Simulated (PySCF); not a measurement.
Species: C4H6FPS.
Geometry (GFN2-xTB, normal-mode sample at 600 K, Å), atoms numbered from 1 in this order:
```xyz
13
C4H6FPS angstrom
F      2.2162   -1.7944    0.2889
C      1.0312   -1.0667    0.0732
C     -0.1891   -1.4459    0.0303
C     -1.1973   -0.2385    0.1334
C     -0.5488    0.9917   -0.4338
P      1.1217    0.8234    0.1274
S      2.4281    1.9749   -0.8623
H     -0.6909   -2.4056   -0.1121
H     -1.5401   -0.1519    1.2619
H     -2.0603   -0.6118   -0.4695
H     -0.6855    1.0887   -1.4962
H     -0.8409    1.8560    0.0869
H      0.9705    1.1431    1.4806
```

Computed with TDDFT CAM-B3LYP/def2-SVPD, vertical, gas phase, core orbitals frozen in the response (PySCF 2.14.0, density-fitted response routines). This is a thermally displaced structure (GFN2-xTB, normal-mode sample at 600 K), isolated molecule.

Transition dipole moments from the ground state, in atomic units and in the frame of the coordinates above (overall signs are arbitrary), for the states with f of 0.002 or more among the lowest 4:

```csv
state,E (eV),μx,μy,μz
S1,4.703,-0.060,-0.024,-0.240
S2,4.899,-0.090,-0.470,0.054
S3,5.225,0.089,0.004,-0.088
S4,5.272,-0.215,-0.194,0.108
```

Task: What oscillator strength does each state have?

Result: f = (2/3) ΔE |μ|² with ΔE in hartree (27.2114 eV).

| state | \|μ\|² (au) | \|μ\| (D) | f |
| --- | --- | --- | --- |
| S1 | 0.062 | 0.63 | 0.007 |
| S2 | 0.232 | 1.22 | 0.028 |
| S3 | 0.016 | 0.32 | 0.002 |
| S4 | 0.096 | 0.79 | 0.012 |

Task: Which bond between heavy atoms lies closest to the direction of the S2 transition dipole?

Result: C2–P6, at 11° from it; next C4–C5 at 23°.

Task: What angle do the transition dipoles of S2 and S4 make?

Result: |cos θ| = |μa·μb| / (|μa| |μb|) = 0.78, so θ ≈ 39° (taken between 0 and 90°, since the signs are arbitrary).

Task: What peak molar absorption coefficient would the strongest computed level give as a lone Gaussian band 0.4 eV wide at half height?

Result: ε(max) = 2.175×10⁸ f / FWHM, with the width in cm⁻¹. S2: 2.175×10⁸ × 0.0279 / 3226 ≈ 1900 L mol⁻¹ cm⁻¹.

The TDDFT CAM-B3LYP/def2-SVPD run behind this (13 atoms in its input) took 74 s (wall time) on one thread (processor not recorded).
